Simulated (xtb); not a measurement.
Intended: diisopropyl selenide (C6H14Se), singlet, geometry from GFN2-xTB, atoms displaced at random by about 0.06 Å a coordinate, GFN2-xTB in xtb.

The xtb input:
```
$ xtb mol.xyz --gfn 2 --chrg 0 --uhf 0 --opt --alpb dsmo --json

# file mol.xyz
21

C      1.87248863     1.23732787     0.96493526
C      1.53505921    -0.09524251     0.73960154
C      2.63582183    -1.02305561     0.15248744
Se     0.04699617    -0.40631746    -0.65345125
C     -1.40183461     0.41844363     0.37434317
C     -1.86837934     1.63724933    -0.13418463
C     -2.71797888    -0.71096889     0.54612761
H      2.22414484     1.73289514    -0.11210080
H      2.75907511     1.41897842     1.49938232
H      0.95082435     1.86077697     1.09919633
H      1.26154250    -0.60506616     1.64126911
H      2.40386480    -2.02751370     0.04268567
H      3.51686626    -0.93196148     0.83983243
H      3.00620241    -0.66856459    -0.92845989
H     -1.08221697     0.58232704     1.44645746
H     -1.03852975     2.40872647    -0.18990702
H     -2.24494626     1.65434018    -1.08433007
H     -2.67904934     2.18759562     0.68497983
H     -2.30911634    -1.61577567     0.93836762
H     -3.09823398    -0.84559630    -0.52771594
H     -3.45757300    -0.22600194     1.13758771
```

It wrote (shortened):

```
   ID    Z sym.   atoms
    1    6 C      1-3, 5-7
    2   34 Se     4
    3    1 H      8-21

           -------------------------------------------------
          |                Calculation Setup                |
           -------------------------------------------------

########################################################################
[ERROR] Program stopped due to fatal error
-2- Could not setup defaults
-1- solv_model_loadInternalParam: solvent: 'dsmo' is not parametrized
########################################################################
```

**Question.** Find the mistake and give the fix.

**Answer.** The solvent name is misspelt. The program stops before any SCF cycle: `-1- solv_model_loadInternalParam: solvent: 'dsmo' is not parametrized`. Mend: a solvent from the ALPB list, or none as in the mended run.
```diff
-$ xtb mol.xyz --gfn 2 --chrg 0 --uhf 0 --opt --alpb dsmo --json
+$ xtb mol.xyz --gfn 2 --chrg 0 --uhf 0 --opt --json
```
The mended run converges to -23.15640 Eh.
